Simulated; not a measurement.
A made-up structure of CH₄BNSi, closed shell:

```xyz
8
angstrom
B -0.5978 1.9774 -0.4119
C -0.2214 0.6764 0.0140
Si 0.0744 -0.6408 1.1132
N 0.6274 -2.0408 0.3331
H -0.5312 2.2146 -1.5905
H -0.9698 2.8289 0.3458
H -0.2853 -0.6643 2.4867
H 0.8370 -2.8759 0.8523
```

It is relaxed with PBE-D4/def2-SVP and then PBE0-D4/def2-TZVP. Atoms count as bonded within 1.22 times the sum of their covalent radii (H–H: 0.88 Å). The end point is not checked to be a true minimum.

Does its bonding change? (Judge from chemistry; the calculation decides.)

Computed: Yes. Formed: B1–Si3, B1–N4, C2–H6; broken: B1–H6.

Where it ends: The first stage lowers the energy by 3.89 eV in 44 steps. It ends as CH₄BNSi ([CH]1[BH]2[NH][SiH]12):
B1  (-0.081, 0.539, -0.507)
C2  (-0.497, 1.341, 0.733)
Si3  (-0.087, -0.142, 1.465)
N4  (0.641, -0.671, 0.011)
H5  (-0.343, 0.696, -1.662)
H6  (-0.966, 2.291, 0.911)
H7  (-0.349, -1.014, 2.644)
H8  (0.616, -1.565, -0.452)
(Å)

Labels in which every atom is bracketed show which atoms are joined, not bond orders.

For scale, one of the runs: PBE0-D4/def2-TZVP relaxation, 154 basis functions, launched by `dft run in.yaml --threads 2 --pin off --events-out ev --progress --plain --max-ram 4352MiB`. The run took about 27 s on 2 CPU threads of an Intel Xeon 6975P-C (shared host).
